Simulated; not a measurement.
All-electron atom: Rf X in [Rn] 5f9. All-electron calculation, scalar-relativistic Kohn-Sham, r2SCAN, spin-polarised, spherical densities, finite nucleus; open shells are filled with parallel spins first (spin-orbit coupling, left out, can overturn this in heavy ions); meta-GGA in the generalised Kohn-Sham scheme; Fermi nuclear charge, rms radius 5.95 fm (estimated from 0.836 A^(1/3) + 0.57 fm). Program: a radial shooting solver on a logarithmic mesh with Libxc functionals.

X-ray form factor f0, the Fourier transform of the density (f0(0) = 95):

sin(theta)/lambda (1/angstrom),f0 (electrons)
0.05,94.418
0.1,92.727
0.15,90.077
0.2,86.689
0.25,82.814
0.3,78.699
0.4,70.544
0.5,63.275
0.6,57.180
0.8,47.864
1,41.016
1.25,34.554
1.5,29.509
2,21.750

Cost: the calculation behind this took 0.3 s (wall time) on one thread (processor not recorded).
